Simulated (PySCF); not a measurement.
Nuclear repulsion and electron count by hand

System: ClK, charge +1, doublet, geometry from GFN2-xTB (such geometries of metal compounds can be far from the true shape) (a state made from the parent by changing its charge; the spin is typed, not shown lowest). Level: R2SCAN/def2-TZVP (PySCF). Sums are taken with unrounded values, so a last digit can differ.

Coordinates (Å):

```
atom        x        y         z
----  -------  -------  --------
K1    0.00000  0.00000  -1.52949
Cl2   0.00000  0.00000   1.70943
```

Question: Work out the nuclear repulsion energy and the numbers of alpha and beta electrons.

Answer: In atomic units each pair adds Z_i Z_j / r_ij, with r in bohr (1 bohr = 0.529177 Å).
| pair | r (Å) | r (bohr) | Z_i Z_j | term (Eh) |
|---|---|---|---|---|
| K1-Cl2 | 3.2389 | 6.1207 | 323 | 52.7720 |
The sum is 52.7720 Eh; PySCF gives 52.7720 Eh. The atomic numbers add up to 36, so at charge +1 there are 35 electrons; multiplicity 2 means 1 unpaired, so 18 alpha and 17 beta.
